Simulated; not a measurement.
The gradient vanishes at this geometry of C3H11Si2.

```xyz
16

C     -1.9097    -1.4532     0.2556
C      0.6669     2.1464     0.1065
Si     1.7190    -1.1416    -0.4788
Si     0.0037     0.4634    -0.4463
C     -1.4116    -0.1424     0.7061
H     -2.6325    -1.5252    -0.5563
H     -1.4486    -2.3764     0.6049
H     -0.1393     2.8945     0.1245
H      1.4479     2.5022    -0.5807
H      1.1019     2.0863     1.1145
H      2.9123    -0.6296    -1.2282
H      2.1611    -1.4490     0.9219
H      1.2849    -2.4246    -1.1165
H     -0.5644     0.5847    -1.8304
H     -2.1892     0.6397     0.6743
H     -1.0024    -0.1751     1.7290
```
Charge 0, spin multiplicity 2.

Minimum or saddle, according to PBE-D3(BJ)/def2-TZVP, unrestricted?

Minimum. Harmonic wavenumbers (cm⁻¹): 45, 92, 110, 139, 149, 156, 235, 254, 397, 457, 470, 512, 596, 637, 664, 692, 738, 780, 837, 863, 906, 909, 930, 1073, 1079, 1204, 1225, 1388, 1406, 1408, 1423, 2129, 2138, 2151, 2162, 2948, 2972, 3006, 3053, 3056, 3088, 3186. The finite-difference Hessian keeps the D3 coordination weights fixed. Another start of this set ends 20.4 kcal/mol lower at this level (C[SiH]C[SiH2]C; C1). At this point <S²> = 0.75.
